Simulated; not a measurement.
Input (CCSD(T)/cc-pwCVTZ):
A basis named .json is the Basis Set Exchange file of that set.

Input:
```yaml
crystal:
  periodic: [false, false, false]
  atoms:
    - {symbol: O, position_ang: [1.45095573, -0.26773759, 0.00950262]}
    - {symbol: Si, position_ang: [0.00068057, 0.30200535, 0.00469886]}
    - {symbol: O, position_ang: [-1.45214674, -0.26077178, -0.01772562]}
basis:
  gaussian:
    orbitals: cc-pwCVTZ.json
total_charge: -1
magnetization: {spin_polarized: true, initial_magnetization: 1}
correlation: {method: ccsd_t, electrons: outside_noble_gas}
```

End of the output:

```
integrals: 0.52 GiB planned
871 factors; integrals over basis functions are off by at most 7.5e-4 eV
mean field: 0.42 GiB planned
mean field evaluation 1: about -11937.9932 eV, gradient 1.8e1 eV
mean field evaluation 2: about -11937.9987 eV, gradient 1.9e1 eV
mean field evaluation 4: about -11939.7322 eV, gradient 2.6e0 eV
mean field evaluation 8: about -11939.8251 eV, gradient 2.7e-1 eV
mean field evaluation 16: about -11939.0627 eV, gradient 1.4e1 eV
mean field evaluation 32: about -11937.3248 eV, gradient 4.5e-2 eV
mean field evaluation 64: about -11937.0535 eV, gradient 1.6e-1 eV
mean field -11939.82817410 eV, -438.7805922921 hartree, gradient 2.4e-6 eV, S^2 0.763245; 2 other end points of the search recorded, 0 dependent functions left out
determinant -11939.82817410 eV, -438.7805922921 hartree, with singles and doubles -11955.96235581 eV, -439.3735125336 hartree
determinant -11937.32485503 eV, -438.6885970129 hartree, with singles and doubles -11952.90329211 eV, -439.2610940163 hartree
determinant -11937.05516552 eV, -438.6786861061 hartree, with singles and doubles -11953.02546587 eV, -439.2655838189 hartree
7 core orbitals not correlated
reference -11939.82817410 eV, -438.7805922921 hartree; 9, 8 occupied and 129, 130 virtual orbitals, 871 factors
second order -16.30930107 eV of doubles, -0.00000000 eV of singles
coupled cluster: 1.34 GiB planned
cycle   1  -16.02177612 eV  change    -1.7e0 eV  update   2.9e-2
cycle   2  -16.08871306 eV  change   -6.7e-2 eV  update   7.3e-3
cycle   3  -16.08266947 eV  change    6.0e-3 eV  update   4.2e-3
cycle   4  -16.08471303 eV  change   -2.0e-3 eV  update   1.9e-3
cycle   5  -16.08541189 eV  change   -7.0e-4 eV  update   1.1e-3
cycle   6  -16.08612067 eV  change   -7.1e-4 eV  update   4.6e-4
cycle   7  -16.08619913 eV  change   -7.8e-5 eV  update   2.0e-4
cycle   8  -16.08635656 eV  change   -1.6e-4 eV  update   8.4e-5
cycle   9  -16.08627035 eV  change    8.6e-5 eV  update   4.3e-5
cycle  10  -16.08626064 eV  change    9.7e-6 eV  update   1.7e-5
perturbative correction -0.79587597 eV, -0.0292479023 hartree
Total energy: -11956.71031072 eV, -439.4009993695 hartree
```
